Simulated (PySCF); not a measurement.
Trends in electronic spectra. Method used: TDDFT PBE0/def2-SVPD, vertical, gas phase, core orbitals frozen in the response in PySCF. Geometries: GFN2-xTB; one conformer of each isolated species. Triplets are in the Tamm–Dancoff approximation.

Question: Rank by computed lowest singlet excitation energy, lowest first.
A. `N#CC1=N[Si@@H](NC=O)C1`
B. `CCCC1=CC=NS1`
C. `C([SiH2]C)C#CC=O`
D. `FC(F)(OCCC=O)F`
E. `SC1=CSC=C1`
F. `C=Cc1nccnc1F`
G. `[H]/N=C\[C@H]1CCC(=S)C1`

Answer: G (2.45 eV), A (3.60 eV), C (3.83 eV), F (4.06 eV), D (4.41 eV), E (4.93 eV), B (5.56 eV).

```json
{"SMILES": "[H]/N=C\\[C@H]1CCC(=S)C1", "S1 (eV)": "2.45", "T1 (eV)": "1.99", "α (au)": "97.2", "f (S1)": "0.000", "first f ≥ 0.01 (nm)": "225", "S1 mainly": "H→L (100%)"}
{"SMILES": "N#CC1=N[Si@@H](NC=O)C1", "S1 (eV)": "3.60", "T1 (eV)": "2.98", "α (au)": "90.0", "f (S1)": "0.000", "first f ≥ 0.01 (nm)": "220", "S1 mainly": "H→L (98%)"}
{"SMILES": "C[SiH2]CC#CC=O", "S1 (eV)": "3.83", "T1 (eV)": "3.22", "α (au)": "93.5", "f (S1)": "0.000", "first f ≥ 0.01 (nm)": "231", "S1 mainly": "H→L (98%)"}
{"SMILES": "C=Cc1nccnc1F", "S1 (eV)": "4.06", "T1 (eV)": "2.96", "α (au)": "87.1", "f (S1)": "0.003", "first f ≥ 0.01 (nm)": "276", "S1 mainly": "H-1→L (98%)"}
{"SMILES": "O=CCCOC(F)(F)F", "S1 (eV)": "4.41", "T1 (eV)": "3.75", "α (au)": "58.5", "f (S1)": "0.000", "first f ≥ 0.01 (nm)": "169", "S1 mainly": "H→L (99%)"}
{"SMILES": "Sc1ccsc1", "S1 (eV)": "4.93", "T1 (eV)": "3.56", "α (au)": "84.0", "f (S1)": "0.076", "first f ≥ 0.01 (nm)": "252", "S1 mainly": "H→L (95%)"}
{"SMILES": "CCCc1ccns1", "S1 (eV)": "5.56", "T1 (eV)": "3.98", "α (au)": "91.9", "f (S1)": "0.002", "first f ≥ 0.01 (nm)": "214", "S1 mainly": "H-2→L (96%)"}
```

H and L stand for HOMO and LUMO.

Mean S1 by what the SMILES shows (count): an aromatic ring 4.85 eV (3); a double or triple bond but no aromatic ring 3.57 eV (4).

Timing: 7 timed runs behind this (TDDFT PBE0/def2-SVPD; inputs of 10 to 17 atoms) took 18 s to 1.9 min of wall time each (median 45 s), on one thread of various Arm Neoverse and Intel Xeon processors (where recorded). Some hosts were shared with other jobs.
